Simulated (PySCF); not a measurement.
## Vertical excitation energies

Species: Tc(SiMe3)(CO)5, C₈H₉O₅SiTc (singlet state).
Cartesian coordinates in Å at the PBE0-D3(BJ)/def2-SVP level; atoms count from 1:
```xyz
24
C8H9O5SiTc angstrom
Tc    -0.0238   -0.0015   -1.7045
Si    -0.0126    0.0021    0.9049
C      0.7853    1.5733    1.5957
C     -1.7527   -0.1176    1.6368
C      0.9859   -1.4520    1.5930
H      0.8208    1.5154    2.6963
H      0.2210    2.4790    1.3261
H      1.8184    1.6979    1.2341
H     -2.3778    0.7419    1.3497
H     -2.2696   -1.0347    1.3143
H     -1.6888   -0.1358    2.7375
H      0.5578   -2.4249    1.3066
H      2.0320   -1.4283    1.2490
H      0.9960   -1.4025    2.6946
C      0.0400   -0.0187   -3.6684
O      0.0808   -0.0279   -4.8104
C      1.9325    0.0046   -1.4213
O      3.0536    0.0129   -1.2043
C     -1.9975    0.0033   -1.5785
O     -3.1338    0.0084   -1.4723
C     -0.0485    1.9688   -1.5470
O     -0.0709    3.1035   -1.4254
C     -0.0428   -1.9685   -1.4998
O     -0.0631   -3.0992   -1.3467
```

Theory: TDDFT B3LYP/def2-SVPD, vertical, gas phase, core orbitals frozen in the response, def2 core potentials past Kr (PySCF 2.14.0, density-fitted response routines). Spin–orbit coupling is left out.

```json
{"state": "S1", "E (eV)": "3.90", "λ (nm)": "318.1", "ν̃ (cm⁻¹)": "31440", "f": "0.0005", "|μ| (D)": "0.18", "main configurations (H = HOMO, L = LUMO)": "H→L/L+1 (99%)"}
{"state": "S2", "E (eV)": "3.91", "λ (nm)": "317.5", "ν̃ (cm⁻¹)": "31500", "f": "0.0005", "|μ| (D)": "0.18", "main configurations (H = HOMO, L = LUMO)": "H→L/L+1 (99%)"}
{"state": "S3", "E (eV)": "4.46", "λ (nm)": "278.2", "ν̃ (cm⁻¹)": "35950", "f": "0.0000", "|μ| (D)": "0.03", "main configurations (H = HOMO, L = LUMO)": "H-2/H-1→L/L+1 (≥76%)"}
{"state": "S4", "E (eV)": "4.46", "λ (nm)": "277.9", "ν̃ (cm⁻¹)": "35990", "f": "0.0000", "|μ| (D)": "0.04", "main configurations (H = HOMO, L = LUMO)": "H→L+2 (88%)"}
{"state": "S5", "E (eV)": "4.52", "λ (nm)": "274.6", "ν̃ (cm⁻¹)": "36420", "f": "0.0000", "|μ| (D)": "0.03", "main configurations (H = HOMO, L = LUMO)": "H-2/H-1→L/L+1 (≥90%)"}
{"state": "S6", "E (eV)": "4.62", "λ (nm)": "268.4", "ν̃ (cm⁻¹)": "37250", "f": "0.0001", "|μ| (D)": "0.06", "main configurations (H = HOMO, L = LUMO)": "H-2/H-1→L/L+1 (≥87%)"}
{"state": "S7", "E (eV)": "4.66", "λ (nm)": "266.3", "ν̃ (cm⁻¹)": "37560", "f": "0.0062", "|μ| (D)": "0.59", "main configurations (H = HOMO, L = LUMO)": "H-2/H-1→L/L+1 (≥77%)"}
{"state": "S8", "E (eV)": "4.76", "λ (nm)": "260.2", "ν̃ (cm⁻¹)": "38430", "f": "0.071", "|μ| (D)": "1.98", "main configurations (H = HOMO, L = LUMO)": "H→L+3 (89%)"}
{"state": "S9", "E (eV)": "4.90", "λ (nm)": "252.8", "ν̃ (cm⁻¹)": "39550", "f": "0.0006", "|μ| (D)": "0.19", "main configurations (H = HOMO, L = LUMO)": "H-3→L/L+1 (≥40%), H-2/H-1→L+2 (≥22%), H-2/H-1→L+3 (≥12%)"}
{"state": "S10", "E (eV)": "4.91", "λ (nm)": "252.4", "ν̃ (cm⁻¹)": "39620", "f": "0.0026", "|μ| (D)": "0.37", "main configurations (H = HOMO, L = LUMO)": "H-3→L/L+1 (≥38%), H-2/H-1→L+3 (≥24%), H→L+4 (18%)"}
```

Triplets, Tamm–Dancoff:

```tsv
state	E (eV)	λ (nm)	main configurations (H = HOMO, L = LUMO)
T1	3.81	325.0	H→L/L+1 (≥92%)
T2	3.82	324.4	H→L/L+1 (≥92%)
T3	3.93	315.4	H→L+3 (90%)
```

The lowest singlet level (S1/S2) lies at 3.90 eV (318 nm, ultraviolet) and is very weak. The most intense listed level is S8 at 4.76 eV (260 nm, f = 0.071), 0.87 eV above S1. S1/S2, S3/S4 and S9/S10 lie within about 0.01 eV of each other in each set. For S1 the Löwdin share of technetium is 28% in HOMO and at most 12% in LUMO. Weighted by f, the mean energy of these states is 4.75 eV. The listed states span 1.01 eV, and the widest gap between neighbours is 0.55 eV (S2 to S3). Orbitals of the list HOMO-3 to LUMO+2 that lie within 0.01 eV of each other are written together with a slash and their weights summed (≥ marks a lower bound); for degenerate orbitals outside that list single weights are arbitrary. Singlets were solved by full linear response, triplets in the Tamm–Dancoff approximation.

Time and hardware: the TDDFT B3LYP/def2-SVPD run behind this (24 atoms in its input) took 2.4 min of wall time on 2 threads of Intel Xeon 6975P-C, with a peak memory of 3.3 GiB. The host was shared with other jobs, which can slow a run.
